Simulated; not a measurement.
C₄SO₃F₉, that is nonaflate with one electron fewer. Charge 0, multiplicity 2. Geometry r2SCAN-D4/def2-SVP, that of the charge -1 singlet; atoms count from 1.

```xyz
17

O    -0.924   -2.663   -0.325
S     0.244   -2.462    0.558
O    -0.044   -1.871    1.884
O     1.265   -3.528    0.538
C     1.144   -1.052   -0.301
F     2.153   -0.592    0.481
F     1.699   -1.495   -1.460
C     0.296    0.172   -0.709
F    -0.536   -0.156   -1.712
F     1.159    1.125   -1.190
C    -0.536    0.865    0.396
F    -1.647    0.162    0.646
F     0.188    1.012    1.520
C    -0.999    2.293   -0.003
F    -1.939    2.702    0.861
F     0.005    3.171    0.045
F    -1.528    2.316   -1.230
```

(1) Estimate the Mulliken populations from the PBE0/def2-SVP orbitals of the program.

(2) Where does the spin sit?

(3) And the Mayer bond orders between heavy atoms (over 0.3)?

## Answers

(1) 
| atom | charge (e) | spin (α − β) |
| --- | --- | --- |
| O1 | -0.29 | 0.40 |
| S2 | 0.89 | -0.19 |
| O3 | -0.28 | 0.40 |
| O4 | -0.28 | 0.40 |
| C5 | 0.34 | 0.00 |
| F6 | -0.17 | 0.00 |
| F7 | -0.18 | 0.00 |
| C8 | 0.33 | 0.00 |
| F9 | -0.17 | 0.00 |
| F10 | -0.20 | 0.00 |
| C11 | 0.27 | 0.00 |
| F12 | -0.18 | 0.00 |
| F13 | -0.18 | 0.00 |
| C14 | 0.57 | 0.00 |
| F15 | -0.17 | 0.00 |
| F16 | -0.16 | 0.00 |
| F17 | -0.16 | 0.00 |
Mulliken values depend strongly on the basis.

(2) Summed by element: O 1.20, S -0.19, C 0.00, F 0.00, of 1 unpaired in all. Largest on single atoms: O3 0.40, O4 0.40, O1 0.40.

(3) O1–S2 1.55 (1.48 Å); S2–O3 1.54 (1.48 Å); S2–O4 1.56 (1.48 Å); S2–C5 0.78 (1.88 Å); C5–F6 1.08 (1.36 Å); C5–F7 1.08 (1.36 Å); C5–C8 0.89 (1.54 Å); C8–F9 1.10 (1.34 Å); C8–F10 1.05 (1.37 Å); C8–C11 0.87 (1.55 Å); C11–F12 1.07 (1.34 Å); C11–F13 1.08 (1.35 Å); C11–C14 0.91 (1.55 Å); C14–F15 1.14 (1.34 Å); C14–F16 1.14 (1.33 Å); C14–F17 1.13 (1.34 Å).
